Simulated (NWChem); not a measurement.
Molecule: GaH$_{3}$SOF$_{2}$; SMILES of its parts S.[OH][Ga]([F])[F]

```xyz
8

Ga     0.0286     0.5203    -0.1797
F     -0.5327     1.3676     1.2486
F      1.7668     0.2804    -0.3075
O     -0.9162     0.6012    -1.6900
H     -1.6519     1.2203    -1.6417
S     -0.3140    -1.9515     0.3231
H     -0.6736    -2.1458    -0.9671
H      1.0039    -2.1254     0.0674
```
Atoms are numbered in this order, from 1.

Results from NWChem. Pople sets run with spherical d functions. STO-3G and 3-21G are far too small for this property and stand as cheap habits. Structure relaxed at the PBE0/def2-SVP level. B3LYP is NWChem's, with the RPA form of VWN correlation. GIAO values for the isolated, static molecule; σ is the absolute isotropic shielding, δ = σ(reference) − σ with the isolated reference molecule computed at the same levels (19F: trichlorofluoromethane, 1H: tetramethylsilane, 17O: water).

```tsv
level	δ F2 (ppm)	δ F3 (ppm)	δ O4 (ppm)	δ H5 (ppm)	σ S6 (ppm)	δ H7 (ppm)	δ H8 (ppm)
LDA (Slater exchange, VWN5)/pcSseg-1	-181.2	-158.5	64.4	1.75	646.7	2.92	3.21
B3LYP/6-311G**	?	-157.5	?	?	?	?	?
Hartree-Fock/STO-3G	-214.2	-209.6	-102.1	-3.94	909.6	1.64	1.61
```

What belongs in the gaps?


- B3LYP/6-311G**, δ F2 (ppm): -176.9
- B3LYP/6-311G**, δ O4 (ppm): 48.7
- B3LYP/6-311G**, δ H5 (ppm): 1.09
- B3LYP/6-311G**, σ S6 (ppm): 639.6
- B3LYP/6-311G**, δ H7 (ppm): 2.80
- B3LYP/6-311G**, δ H8 (ppm): 3.10
